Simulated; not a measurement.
Coupled-cluster diagnostics for Ag(CO)Br (AgCBrO).

Geometry of the singlet (PBE0-D4/def2-SVP):

Cartesian coordinates in Å:
```
Ag 0.535 -0.330 0.292
C -0.997 0.646 -0.583
O -1.865 1.184 -1.058
Br 2.328 -1.500 1.350
```

In the def2 sets Ag takes a core potential; there is no spin–orbit coupling. Correlated methods freeze 11 core orbitals; core or outer-core shells of Ag, Br are correlated, in sets that lack core-valence functions.

**Question.** Estimate the CCSD(T) correlation energy, the shares of MP2 and (T), T1 and the reference's ⟨S²⟩ for: charge 0, singlet, own geometry in def2-TZVPP; and the rough time on 4 threads of Arm Neoverse V2 on a shared host.

**Answer.** 
| state | basis | correlation (eV) | MP2 share (%) | (T) share (%) | T1 | ⟨S²⟩ (pure) | wall time | remarks |
| --- | --- | --- | --- | --- | --- | --- | --- | --- |
| charge 0, singlet, own geometry | def2-TZVPP | -36.494 | 99.1 | 3.7 | 0.015 | 0.00 (0.00) | 65 s | test for broken spin undecided |
Customary marks for T1 are 0.02 (closed shells), 0.045 (open shells) and about 0.05 (3d metals). T1 stays under 0.02 throughout.
